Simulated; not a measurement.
Gas-phase electronic energies from the program, PBE0-D4/def2-TZVP geometries. CCSD(T)/CBS adds triple-zeta CCSD(T) − MP2 to the extrapolated MP2 energy (def2 sets, frozen cores). Functionals use def2-TZVPP. B3LYP here is the variant with VWN-RPA as its local correlation; programs differ in this. Each species was taken in one conformer, which may not be the lowest.

`CC1CCS1` + `[NH2][Al]([F])[Cl]` → `C[NH][Al]([F])[Cl]` + `C1CSC1`  (substitution at a C–C bond)

```json
{"level": "PBE-D4", "ΔE (kJ/mol)": "54.1", "difference from CCSD(T)/CBS": "-4.7"}
{"level": "r2SCAN-D4", "ΔE (kJ/mol)": "57.4", "difference from CCSD(T)/CBS": "-1.4"}
{"level": "PBE0-D4", "ΔE (kJ/mol)": "55.2", "difference from CCSD(T)/CBS": "-3.6"}
{"level": "B3LYP-D4", "ΔE (kJ/mol)": "53.1", "difference from CCSD(T)/CBS": "-5.7"}
{"level": "ωB97X-V", "ΔE (kJ/mol)": "53.6", "difference from CCSD(T)/CBS": "-5.2"}
{"level": "B2PLYP", "ΔE (kJ/mol)": "53.9", "difference from CCSD(T)/CBS": "-4.9"}
{"level": "PBE", "ΔE (kJ/mol)": "51.7", "difference from CCSD(T)/CBS": "-7.1"}
{"level": "B3LYP", "ΔE (kJ/mol)": "49.5", "difference from CCSD(T)/CBS": "-9.3"}
{"level": "HF/def2-TZVPP", "ΔE (kJ/mol)": "48.6", "difference from CCSD(T)/CBS": "-10.2"}
{"level": "SCS-MP2/def2-TZVPP", "ΔE (kJ/mol)": "56.6", "difference from CCSD(T)/CBS": "-2.2"}
{"level": "CCSD/def2-TZVPP", "ΔE (kJ/mol)": "55.3", "difference from CCSD(T)/CBS": "-3.5"}
{"level": "CCSD(T)/def2-TZVPP", "ΔE (kJ/mol)": "56.7", "difference from CCSD(T)/CBS": "-2.1"}
{"level": "HF/def2-QZVPP", "ΔE (kJ/mol)": "48.7", "difference from CCSD(T)/CBS": "-10.1"}
{"level": "SCS-MP2/def2-QZVPP", "ΔE (kJ/mol)": "57.8", "difference from CCSD(T)/CBS": "-1.0"}
{"level": "MP2/CBS(def2)", "ΔE (kJ/mol)": "63.9", "difference from CCSD(T)/CBS": "5.1"}
{"level": "CCSD/CBS(def2)", "ΔE (kJ/mol)": "57.4", "difference from CCSD(T)/CBS": "-1.4"}
{"level": "CCSD(T)/CBS", "ΔE (kJ/mol)": "58.8", "difference from CCSD(T)/CBS": "0"}
```

Largest T1 diagnostic among the species: 0.011.

The D4 term adds +3.6 kJ/mol with B3LYP and +2.0 kJ/mol with PBE0; it sums over pairs of atoms, weighted by their polarisabilities, and B3LYP, whose exchange is more repulsive, gets the larger term. In def2-TZVPP, CCSD(T) changes the Hartree–Fock value by +8.1 kJ/mol (the triples alone add +1.3 kJ/mol) and MP2 changes it by +13.3 kJ/mol.

CCSD(T)/CBS has its own doubt, a few kJ/mol and more with outer-core shells, so smaller differences from it don't rank the levels.

Wall-clock times of runs on species here (6 to 13 atoms): PBE-D4/def2-TZVPP single point (4 runs), 1.8 to 4.5 s each; B3LYP-D4/def2-TZVPP single point (4 runs), 2.8 to 9 s each; r2SCAN-D4/def2-TZVPP single point (4 runs), 3.3 to 9 s each; MP2/def2-QZVPP single point (4 runs), 9 to 50 s each; PBE0-D4/def2-TZVP relaxation (4 runs), 14 to 34 s each; CCSD(T)/def2-TZVPP single point (4 runs), 20 s to 5.7 min each. They ran on 2 to 4 threads of various Arm Neoverse processors (where recorded). Some hosts were shared, so the times are rough. The program was a development build.
